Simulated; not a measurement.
Relaxation of CH5AlF2 (9 atoms, charge 0, multiplicity 1), to a largest force component of 0.03 eV/Å in at most 50 steps.

Theory: RKS r2SCAN/def2-SVP.

```xyz
9
Properties=species:S:1:pos:R:3:forces:R:3
Al 0.018 0.177 0.220 -0.01 -0.11 0.47
C 0.022 0.171 2.175 0.04 0.36 -0.31
H -0.928 -0.222 2.572 0.01 0.00 0.01
H 0.853 -0.437 2.567 -0.01 -0.01 0.01
H 0.147 1.186 2.590 0.00 0.01 -0.01
F 1.423 0.081 -0.662 -0.01 -0.01 0.01
F -1.378 0.342 -0.663 0.01 0.00 0.01
H -0.339 -2.494 0.799 -0.21 -1.27 -1.19
H -0.246 -1.947 1.258 0.19 1.02 1.00
```

Problem. Where does it end, and by what steps?

Solution. The forces met the threshold. The force dipped under the threshold on the way, but the program's further checks kept it going. After 20 steps the energy has fallen by 0.226 eV; H9 moved furthest, 0.75 Å.

```tsv
step	energy less start (eV)	largest force component (eV/Å)	accepted
0	0.0000	1.268	yes
1	-0.0987	0.369	yes
2	-0.1109	1.111	yes
3	-0.1601	0.317	yes
4	-0.1872	0.207	yes
5	-0.1666	0.649	no
6	-0.1935	0.209	yes
7	-0.1951	0.052	yes
8	-0.1964	0.029	yes
9	-0.1435	1.577	no
10	-0.1936	0.612	no
11	-0.1989	0.139	yes
12	-0.1972	0.707	no
13	-0.2027	0.139	yes
14	-0.2068	0.220	yes
15	-0.2145	0.153	yes
16	-0.2199	0.118	yes
17	-0.2257	0.030	yes
18	-0.2097	0.947	no
19	-0.2258	0.039	yes
20	-0.2261	0.020	yes
```

```xyz
9
Properties=species:S:1:pos:R:3
Al 0.017 -0.071 0.416
C 0.030 0.338 2.299
H -0.909 0.037 2.792
H 0.866 -0.159 2.819
H 0.150 1.421 2.470
F 1.432 -0.228 -0.447
F -1.384 -0.021 -0.487
H -0.660 -2.168 0.345
H 0.029 -2.292 0.648
```

Run time: 49 s on 2 threads of Arm Neoverse V1, with other jobs on the host, peak memory 0.14 GiB.
